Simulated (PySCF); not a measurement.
Does the structure fit the spectrum?

A compound C5H12Si gives the data below (simulated from a calculation) and was assigned the structure `C[C@@H]1C[SiH2][C@@H]1C`.

¹³C{¹H} NMR (computed): δ 39.9 (CH2), 37.8 (CH), 17.3 (CH2, 2C), 14.1 (CH3).

¹H NMR (300 MHz, computed): δ 4.69 (m, 1H), 4.69 (m, 1H), 2.18 (m, 1H), 1.61 (m, 2H), 1.42 (m, 2H), 1.05 (m, 2H), 0.95 (t, 3H).

- σ from GIAO-PBE0/pcSseg-1
- GFN2-xTB structure
- run in PySCF
- relativity neglected, no solvent, single conformer, equivalent nuclei averaged

Chemical shifts δ = σref − σ; ¹H and ¹³C against TMS, all at this level.

Problem. Compare with the shifts computed for the proposed structure, pairing carbons in order of shift.

Solution. Numbering as in the mapped SMILES `[CH3:1][C@@H:2]1[CH2:3][SiH2:4][C@@H:5]1[CH3:6]`; H(Xn) means a hydrogen on atom n.

```tsv
atom	computed for proposal	given list	difference
C2	33.9	39.9	-6.0
C5	25.2	37.8	-12.6
C1	21.7	17.3	+4.4
C3	16.5	17.3	-0.8
C6	14.1	14.1	+0.0
```

The rms difference is 6.6 ppm and the largest -12.6 ppm at C5 (sp3 CH bonded to Si). The proposal also would give 5 carbon signals, not 4. The carbon types in order of shift don't match either: CH, CH, CH3, CH2, CH3 for the proposal against CH2, CH, CH2, CH2, CH3 in the data. The proposal doesn't fit.

Problem. Which isomer fits?

Solution. `CCC1C[SiH2]C1`.

1. Carbon types of the structure: 1 × CH, 3 × CH2, 1 × CH3, leaving 2 H on heteroatoms.
2. δC 39.9: sp3 CH2; aliphatic region, no heteroatom directly attached.
3. δC 14.1: methyl carbon; a saturated carbon with 1 carbon neighbour and no heteroatom attached.
4. δH 1.42: hydrogen on an sp3 CH2; far from electronegative atoms and π systems.
5. δH 0.95: hydrogen on a methyl carbon; far from electronegative atoms and π systems.

Other isomers checked: C1CC[SiH2]CC1 (rms 7.8 ppm); C[C@H]1C[C@H]([SiH3])C1 (rms 8.0 ppm).

The shifts were computed for this structure.

Shifts are as computed. Against solution values, carbons near 30 ppm lie about +3 ppm off and those near 130 ppm about +5 ppm. Of 1211 compounds with measured shifts, 218 miss one by over three times the rms of a fit or turn the order of signals round; such compounds aren't used in these exercises. Multiplicities follow the n + 1 count of equivalent neighbours, as no J values were calculated; m marks all less simple cases, F and P coupling included.

Timing: 4 timed runs behind this (PBE0/pcSseg-1 NMR shielding; inputs of 18 atoms) needed 20 to 76 s of wall time each, on one thread of Intel Xeon at 2.5 GHz (where recorded). Some hosts were shared with other jobs, which can slow a run.
